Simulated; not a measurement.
**Molecular dynamics of HOs24C**

Input:

```yaml
crystal:
  lattice:
    - [5.48, 0.0, 0.0]
    - [4.11, 7.118729, 0.0]
    - [0.0, 0.0, 19.48969]
  atoms:
    - { symbol: Os, position: [-0.1666667, 0.2222222, 0.0513092] }
    - { symbol: Os, position: [0.3333333, 0.2222222, 0.0513092] }
    - { symbol: Os, position: [-0.1666667, 0.5555556, 0.0513092] }
    - { symbol: Os, position: [0.3333333, 0.5555556, 0.0513092] }
    - { symbol: Os, position: [-0.1666667, 0.8888889, 0.0513092] }
    - { symbol: Os, position: [0.3333333, 0.8888889, 0.0513092] }
    - { symbol: Os, position: [-0.00040408, 0.00161975, 0.16022035] }
    - { symbol: Os, position: [0.49777477, 0.00185356, 0.15995385] }
    - { symbol: Os, position: [-0.00081569, 0.33521457, 0.1586214] }
    - { symbol: Os, position: [0.4984625, 0.33521231, 0.15994036] }
    - { symbol: Os, position: [-0.00107076, 0.66852219, 0.15806811] }
    - { symbol: Os, position: [0.49777179, 0.66945997, 0.1594922] }
    - { symbol: Os, position: [-0.16463071, 0.22148013, 0.27104511] }
    - { symbol: Os, position: [0.33481466, 0.22019943, 0.27149696] }
    - { symbol: Os, position: [-0.16798591, 0.55616237, 0.27114955] }
    - { symbol: Os, position: [0.3354981, 0.55658158, 0.2711482] }
    - { symbol: Os, position: [-0.16562743, 0.88841871, 0.27192541] }
    - { symbol: Os, position: [0.3351332, 0.88813176, 0.2701871] }
    - { symbol: Os, position: [-0.0219625, 0.00796931, 0.38280781] }
    - { symbol: Os, position: [0.50940005, 0.00574445, 0.38294947] }
    - { symbol: Os, position: [-0.00701718, 0.34271228, 0.37895979] }
    - { symbol: Os, position: [0.49804686, 0.3366823, 0.38009038] }
    - { symbol: Os, position: [0.00630901, 0.66140279, 0.37854381] }
    - { symbol: Os, position: [0.50477506, 0.66025039, 0.38192108] }
    - { symbol: C, position: [0.32773544, 0.89358925, 0.44471815] }
    - { symbol: H, position: [0.32811795, 0.88982224, 0.50099257] }
basis:
  ecutwfc: 420.0
kpoints:
  mp_grid: { grid: [2, 2, 1] }
hamiltonian:
  xc: pbe
scf:
  occupations: { method: fermi_dirac, width: 0.1 }
  lower_state_search: "off"
md:
  timestep: 0.5
  n_steps: 300
  ensemble: nvt_langevin
  temperature: 700.0
  initial_velocities: maxwell_boltzmann
  seed: 997861
  friction: 0.05
  constraints: [{ sites: [0, 1, 2, 3, 4, 5] }]
```

Command:

```bash
$ dft run input.yaml --threads 4 --pin off --max-ram 10240MiB --backend cpu --events-out ev --progress --plain --runs-dir out
```

It starts from a partly relaxed structure (largest force component 0.07 eV/Å).

Output, in part (step lines):

```
md step     0: t =     0.00 fs  T =   700.0 K  F+E_penalty+E_count = -273483.06283472 eV  E_kin = 1.809640 eV  (10 SCF iters)
md step     1: t =     0.50 fs  T =   696.3 K  F+E_penalty+E_count = -273483.06231597 eV  E_kin = 1.800171 eV  (6 SCF iters)
md step     2: t =     1.00 fs  T =   719.6 K  F+E_penalty+E_count = -273483.05846070 eV  E_kin = 1.860279 eV  (7 SCF iters)
md step     3: t =     1.50 fs  T =   749.2 K  F+E_penalty+E_count = -273483.05104713 eV  E_kin = 1.936870 eV  (6 SCF iters)
md step     4: t =     2.00 fs  T =   785.9 K  F+E_penalty+E_count = -273483.04227079 eV  E_kin = 2.031636 eV  (6 SCF iters)
md step     5: t =     2.50 fs  T =   736.6 K  F+E_penalty+E_count = -273483.03371458 eV  E_kin = 1.904306 eV  (5 SCF iters)
md step     6: t =     3.00 fs  T =   757.5 K  F+E_penalty+E_count = -273483.02713213 eV  E_kin = 1.958404 eV  (5 SCF iters)
md step     7: t =     3.50 fs  T =   761.0 K  F+E_penalty+E_count = -273483.02311507 eV  E_kin = 1.967447 eV  (5 SCF iters)
[... lines left out ...]
md step   300: t =   150.00 fs  T =   646.6 K  F+E_penalty+E_count = -273481.50150397 eV  E_kin = 1.671691 eV  (7 SCF iters)
```

The steps, from the saved trajectory:

```json
{"time (fs)": "0", "T (K)": "700", "potential energy less start (eV)": "0.000"}
{"time (fs)": "5", "T (K)": "744", "potential energy less start (eV)": "0.060"}
{"time (fs)": "10", "T (K)": "713", "potential energy less start (eV)": "0.210"}
{"time (fs)": "15", "T (K)": "611", "potential energy less start (eV)": "0.425"}
{"time (fs)": "20", "T (K)": "490", "potential energy less start (eV)": "0.616"}
{"time (fs)": "25", "T (K)": "441", "potential energy less start (eV)": "0.754"}
{"time (fs)": "30", "T (K)": "534", "potential energy less start (eV)": "0.914"}
{"time (fs)": "35", "T (K)": "684", "potential energy less start (eV)": "1.227"}
{"time (fs)": "40", "T (K)": "481", "potential energy less start (eV)": "1.546"}
{"time (fs)": "45", "T (K)": "457", "potential energy less start (eV)": "1.575"}
{"time (fs)": "50", "T (K)": "747", "potential energy less start (eV)": "1.587"}
{"time (fs)": "55", "T (K)": "648", "potential energy less start (eV)": "1.746"}
{"time (fs)": "60", "T (K)": "583", "potential energy less start (eV)": "1.800"}
{"time (fs)": "65", "T (K)": "825", "potential energy less start (eV)": "1.743"}
{"time (fs)": "70", "T (K)": "823", "potential energy less start (eV)": "1.677"}
{"time (fs)": "75", "T (K)": "669", "potential energy less start (eV)": "1.773"}
{"time (fs)": "80", "T (K)": "730", "potential energy less start (eV)": "1.544"}
{"time (fs)": "85", "T (K)": "565", "potential energy less start (eV)": "1.516"}
{"time (fs)": "90", "T (K)": "608", "potential energy less start (eV)": "1.482"}
{"time (fs)": "95", "T (K)": "470", "potential energy less start (eV)": "1.545"}
{"time (fs)": "100", "T (K)": "471", "potential energy less start (eV)": "1.669"}
{"time (fs)": "105", "T (K)": "450", "potential energy less start (eV)": "1.743"}
{"time (fs)": "110", "T (K)": "595", "potential energy less start (eV)": "1.794"}
{"time (fs)": "115", "T (K)": "778", "potential energy less start (eV)": "1.877"}
{"time (fs)": "120", "T (K)": "895", "potential energy less start (eV)": "1.851"}
{"time (fs)": "125", "T (K)": "888", "potential energy less start (eV)": "1.617"}
{"time (fs)": "130", "T (K)": "622", "potential energy less start (eV)": "1.697"}
{"time (fs)": "135", "T (K)": "639", "potential energy less start (eV)": "1.738"}
{"time (fs)": "140", "T (K)": "677", "potential energy less start (eV)": "1.654"}
{"time (fs)": "145", "T (K)": "633", "potential energy less start (eV)": "1.568"}
{"time (fs)": "150", "T (K)": "647", "potential energy less start (eV)": "1.561"}
```

The run went to its last step. A run of 0.15 ps of so small a system gives no equilibrium averages. Limits of this set-up: coarse k mesh, thin slab, slab without dipole correction, odd electron count without spin, a typed lattice constant that wasn't relaxed here.

Mean squared displacements from the first frame to the last: Os 0.01 Å², C 0.00 Å², H 0.00 Å².

Last frame:

```xyz
26
Lattice="5.4800 0.0000 0.0000 4.1100 7.1187 0.0000 0.0000 0.0000 19.4897" Properties=species:S:1:pos:R:3
Os 0.000 1.582 1.000
Os 2.740 1.582 1.000
Os 1.370 3.955 1.000
Os 4.110 3.955 1.000
Os 2.740 6.328 1.000
Os 5.480 6.328 1.000
Os -0.033 -0.084 3.056
Os 2.739 -0.027 3.073
Os 1.315 2.412 3.087
Os 4.129 2.352 3.188
Os 2.732 4.729 3.047
Os 5.388 4.769 3.080
Os 0.042 1.588 5.349
Os 2.768 1.578 5.281
Os 1.424 3.989 5.286
Os 4.152 3.946 5.326
Os 2.655 6.345 5.282
Os 5.460 6.401 5.205
Os -0.080 -0.049 7.394
Os 2.885 -0.032 7.497
Os 1.299 2.342 7.350
Os 4.059 2.212 7.541
Os 2.661 4.754 7.442
Os 5.356 4.548 7.614
C 5.484 6.309 8.649
H 5.492 6.394 9.755
```

Time of the run: 23 min on 4 threads of INTEL(R) XEON(R) PLATINUM 8581C CPU @ 2.30GHz (Emerald Rapids) (shared host), peak memory 3.5 GiB.
